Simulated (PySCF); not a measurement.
# Computed properties of C4H4BN, SMILES C#CB1C=NC1

C₄H₄BN, SMILES C#CB1C=NC1. The structure is a stationary point at B3LYP-D3(BJ)/def2-SVP. The structure was generated by enumeration, and PubChem lists no compound with its InChIKey, so it may never have been made. One conformer was computed; it need not be the lowest. All values are computed for the isolated molecule unless a solvent is named; none is compared with measurement here.

**Structure.** All 24 harmonic modes at B3LYP-D3(BJ)/def2-SVP (PySCF) are real, so it is a minimum. With heavy atoms numbered as in [CH:1]#[C:2][B:3]1[CH:4]=[N:5][CH2:6]1, the shortest bond between them is C1–C2 at 1.219 Å and the longest B3–C6 at 1.590 Å.

**Vibrations.** The strongest infrared lines (harmonic, unscaled, degenerate partners summed) lie at 1339 cm⁻¹ (98 km/mol, B 36 %, C 31 %, H 30 %), 2164 cm⁻¹ (84 km/mol, C 89 %, H 9 %), 760 cm⁻¹ (84 km/mol, N 31 %, H 30 %, C 28 %, B 11 %). The softest mode is at 120 cm⁻¹ and the zero-point energy is 44.1 kcal/mol.

**Electronic structure.** r2SCAN/def2-TZVP (PySCF) places the frontier levels at -6.26 and -2.88 eV, a gap of 3.38 eV, and gives a dipole moment of 1.53 D and a mean polarisability of 65.2 bohr³. PBE/def2-TZVP (PySCF) at the same geometry gives -6.03 and -3.08 eV, so its gap is 0.43 eV narrower. An orbital gap is neither the optical nor the fundamental gap.

**Excitations.** TDA-PBE0/def2-SVPD (PySCF) has S1 at 3.76 eV (330 nm, f = 0.031, weak); the most intense of the 10 singlets computed lies at 5.54 eV (f = 0.09). T1 (TDA) is at 2.65 eV, 1.11 eV under S1. TDA-PBE/def2-SVPD (PySCF) puts S1 at 3.47 eV. No vertical singlet excitation falls in the visible range (under 3.1 eV).

**NMR.** GIAO shifts at B3LYP/pcSseg-1 (PySCF) (non-relativistic, atoms alike by connectivity averaged): ¹³C from 69.4 to 223.7 ppm against TMS; ¹H from 3.7 to 9.9 ppm against TMS; ¹¹B at 15.1 ppm against BF3.
